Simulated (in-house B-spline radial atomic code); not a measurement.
Orbital energies and mean radii along the 65-electron series, configuration 1s2 2s2 2p6 3s2 3p6 3d10 4s2 4p6 4d10 4f14 5s2 5p1/2(2) 5p3/2(1). The effective charge is n√(-2ε), a non-relativistic measure. Computed with an all-electron radial atomic-structure program (B-spline basis): Dirac-Hartree-Fock, jj configuration that fills j = l - 1/2 first, finite nuclei.

| ion | Z | energy of 5p1/2 (Eh) | mean radius of 5p1/2 (bohr) | energy of 4f5/2 (Eh) | mean radius of 4f5/2 (bohr) | energy of 4d3/2 (Eh) | mean radius of 4d3/2 (bohr) | energy of 4d5/2 (Eh) | mean radius of 4d5/2 (bohr) | effective charge of 5p1/2 |
| --- | --- | --- | --- | --- | --- | --- | --- | --- | --- | --- |
| Pa26+ | 91 | -30.631 | 0.65652 | -37.729 | 0.3486 | -51.839 | 0.35256 | -50.269 | 0.36257 | 39.135 |
| U27+ | 92 | -32.504 | 0.64123 | -40.134 | 0.34122 | -54.609 | 0.34625 | -52.942 | 0.35627 | 40.314 |
| Np28+ | 93 | -34.433 | 0.62657 | -42.603 | 0.33417 | -57.448 | 0.34015 | -55.679 | 0.35017 | 41.493 |
| Pu29+ | 94 | -36.419 | 0.6125 | -45.137 | 0.32743 | -60.357 | 0.33425 | -58.481 | 0.34428 | 42.673 |
| Am30+ | 95 | ? | ? | ? | ? | ? | ? | ? | ? | ? |
| Cm31+ | 96 | ? | ? | ? | ? | ? | ? | ? | ? | ? |
| Bk32+ | 97 | -42.723 | 0.57344 | -53.123 | 0.30884 | -69.496 | 0.31764 | -67.272 | 0.32771 | 46.218 |
| Cf33+ | 98 | ? | ? | ? | ? | ? | ? | ? | ? | ? |
| Es34+ | 99 | -47.222 | 0.54971 | -58.767 | 0.29765 | -75.936 | 0.30741 | -73.452 | 0.3175 | 48.591 |
| Fm35+ | 100 | -49.563 | 0.53844 | -61.684 | 0.29236 | -79.26 | 0.30251 | -76.638 | 0.31263 | 49.781 |
| Md36+ | 101 | -51.966 | 0.52755 | -64.665 | 0.28727 | -82.653 | 0.29776 | -79.887 | 0.30791 | 50.974 |
| No37+ | 102 | -54.433 | 0.51701 | -67.71 | 0.28237 | -86.116 | 0.29315 | -83.201 | 0.30332 | 52.17 |

Problem. Fill in the row of Am30+.

Solution. energy of 5p1/2 (Eh): -38.462; mean radius of 5p1/2 (bohr): 0.59898; energy of 4f5/2 (Eh): -47.735; mean radius of 4f5/2 (bohr): 0.32097; energy of 4d3/2 (Eh): -63.334; mean radius of 4d3/2 (bohr): 0.32854; energy of 4d5/2 (Eh): -61.347; mean radius of 4d5/2 (bohr): 0.33857; effective charge of 5p1/2: 43.853.

Problem. Fill in the row of Cm31+.

Solution. energy of 5p1/2 (Eh): -40.563; mean radius of 5p1/2 (bohr): 0.58597; energy of 4f5/2 (Eh): -50.397; mean radius of 4f5/2 (bohr): 0.31478; energy of 4d3/2 (Eh): -66.381; mean radius of 4d3/2 (bohr): 0.32301; energy of 4d5/2 (Eh): -64.277; mean radius of 4d5/2 (bohr): 0.33305; effective charge of 5p1/2: 45.035.

Problem. Fill in the row of Cf33+.

Solution. energy of 5p1/2 (Eh): -44.942; mean radius of 5p1/2 (bohr): 0.56136; energy of 4f5/2 (Eh): -55.913; mean radius of 4f5/2 (bohr): 0.30313; energy of 4d3/2 (Eh): -72.681; mean radius of 4d3/2 (bohr): 0.31245; energy of 4d5/2 (Eh): -70.33; mean radius of 4d5/2 (bohr): 0.32253; effective charge of 5p1/2: 47.404.

Problem. How does the screening of 5p1/2 change?

Solution. Z less the effective charge goes from 51.87 at Z = 91 to 49.83 at Z = 102; as the effective charge is taken from the energy by the non-relativistic formula, relativistic binding enters this too.

Run times: 12 timed runs behind this took 0.71 to 2.4 s of wall time each (median 1 s), on one thread (processor not recorded).
